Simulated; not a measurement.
Born–Oppenheimer molecular dynamics of H4HfO3S (9 atoms, charge 0, multiplicity 1). It starts at the highest image of a converged band, a first-order saddle point between two minima.

Method: RKS BLYP/def2-SVP.

```yaml
ensemble: NVE (velocity Verlet)
time_step: 0.5 fs
steps_asked: 200
starting_velocities_drawn_for: 300 K
seed: 5410
```

Frames 2.5 fs apart, positions in Å.

Velocities at 10.0 fs (Å/ps):

```
Hf 0.46 -0.46 0.42
O 1.24 3.99 -3.67
S -1.67 0.31 1.57
H -10.46 -11.17 -5.55
O -0.38 3.27 -5.39
O 0.31 -1.92 2.14
H -20.75 22.58 3.96
H -13.12 -15.72 4.96
H -1.79 -7.90 -18.34
```

```xyz
9
Properties=species:S:1:pos:R:3 time_fs=10.0 energy_less_start_eV=0.084 T=208
Hf -0.006 -0.109 0.340
O -0.806 0.190 -1.660
S 1.725 -1.007 -0.916
H 0.106 -0.147 -1.897
O 0.449 1.603 1.141
O -0.922 -1.374 1.567
H -0.850 1.069 -2.130
H 1.162 2.099 1.512
H -1.107 -2.278 1.862
9
Properties=species:S:1:pos:R:3 time_fs=12.5 energy_less_start_eV=0.020 T=278
Hf -0.005 -0.111 0.341
O -0.806 0.204 -1.671
S 1.722 -1.006 -0.912
H 0.111 -0.194 -1.925
O 0.446 1.611 1.127
O -0.921 -1.378 1.571
H -0.906 1.101 -2.105
H 1.167 2.089 1.544
H -1.109 -2.299 1.818
9
Properties=species:S:1:pos:R:3 time_fs=15.0 energy_less_start_eV=0.080 T=213
Hf -0.004 -0.112 0.342
O -0.810 0.222 -1.685
S 1.719 -1.006 -0.907
H 0.137 -0.250 -1.964
O 0.442 1.618 1.113
O -0.920 -1.381 1.575
H -0.960 1.092 -2.063
H 1.192 2.104 1.582
H -1.104 -2.317 1.774
9
Properties=species:S:1:pos:R:3 time_fs=17.5 energy_less_start_eV=0.096 T=195
Hf -0.003 -0.114 0.344
O -0.814 0.236 -1.698
S 1.716 -1.006 -0.903
H 0.132 -0.271 -1.987
O 0.443 1.629 1.104
O -0.918 -1.383 1.577
H -1.007 1.117 -2.049
H 1.158 2.089 1.579
H -1.091 -2.326 1.731
9
Properties=species:S:1:pos:R:3 time_fs=20.0 energy_less_start_eV=0.107 T=183
Hf -0.002 -0.116 0.345
O -0.817 0.246 -1.710
S 1.715 -1.008 -0.898
H 0.085 -0.238 -1.987
O 0.444 1.640 1.095
O -0.916 -1.384 1.577
H -1.039 1.161 -2.062
H 1.121 2.083 1.571
H -1.073 -2.335 1.692
9
Properties=species:S:1:pos:R:3 time_fs=22.5 energy_less_start_eV=0.055 T=240
Hf -0.001 -0.118 0.346
O -0.824 0.258 -1.721
S 1.715 -1.009 -0.893
H 0.028 -0.162 -1.992
O 0.442 1.648 1.086
O -0.914 -1.384 1.577
H -1.034 1.151 -2.076
H 1.142 2.125 1.598
H -1.050 -2.346 1.658
9
Properties=species:S:1:pos:R:3 time_fs=25.0 energy_less_start_eV=0.031 T=267
Hf -0.001 -0.120 0.347
O -0.836 0.272 -1.730
S 1.715 -1.012 -0.888
H 0.032 -0.087 -2.040
O 0.442 1.657 1.079
O -0.911 -1.383 1.575
H -1.006 1.130 -2.103
H 1.137 2.158 1.600
H -1.019 -2.350 1.630
9
Properties=species:S:1:pos:R:3 time_fs=27.5 energy_less_start_eV=0.025 T=273
Hf 0.000 -0.122 0.349
O -0.853 0.283 -1.735
S 1.716 -1.015 -0.883
H 0.079 -0.025 -2.111
O 0.445 1.667 1.075
O -0.909 -1.383 1.572
H -0.984 1.166 -2.160
H 1.086 2.164 1.562
H -0.984 -2.350 1.608
9
Properties=species:S:1:pos:R:3 time_fs=30.0 energy_less_start_eV=0.086 T=205
Hf 0.000 -0.124 0.350
O -0.866 0.295 -1.742
S 1.718 -1.018 -0.878
H 0.078 0.034 -2.143
O 0.444 1.674 1.070
O -0.906 -1.382 1.569
H -0.975 1.195 -2.198
H 1.076 2.209 1.549
H -0.945 -2.355 1.596
9
Properties=species:S:1:pos:R:3 time_fs=32.5 energy_less_start_eV=0.061 T=233
Hf 0.001 -0.126 0.351
O -0.876 0.311 -1.755
S 1.721 -1.022 -0.873
H 0.015 0.075 -2.122
O 0.442 1.677 1.064
O -0.904 -1.382 1.565
H -0.985 1.176 -2.187
H 1.090 2.278 1.548
H -0.904 -2.359 1.592
9
Properties=species:S:1:pos:R:3 time_fs=35.0 energy_less_start_eV=0.032 T=265
Hf 0.001 -0.127 0.351
O -0.886 0.329 -1.768
S 1.724 -1.027 -0.867
H -0.018 0.070 -2.096
O 0.442 1.682 1.060
O -0.903 -1.383 1.562
H -1.030 1.188 -2.165
H 1.055 2.301 1.503
H -0.862 -2.356 1.598
9
Properties=species:S:1:pos:R:3 time_fs=37.5 energy_less_start_eV=0.019 T=280
Hf 0.002 -0.128 0.352
O -0.899 0.345 -1.778
S 1.727 -1.032 -0.861
H 0.025 0.021 -2.100
O 0.443 1.684 1.058
O -0.901 -1.385 1.558
H -1.099 1.253 -2.151
H 1.013 2.317 1.447
H -0.820 -2.353 1.613
```

Of the whole run (100 fs, mean temperature of the second half 233 K): The conserved energy stayed within 0.2 meV per atom of its start (net change 0.12 meV per atom), so the integration is sound. A run of 0.1 ps of so small a system gives no equilibrium averages. The orbitals stay closed-shell, which can raise the energy where a bond breaks towards radicals; this wasn't checked here.

The run took 9.6 min on 2 threads of Arm Neoverse V1, on a shared host, peak memory 0.15 GiB.
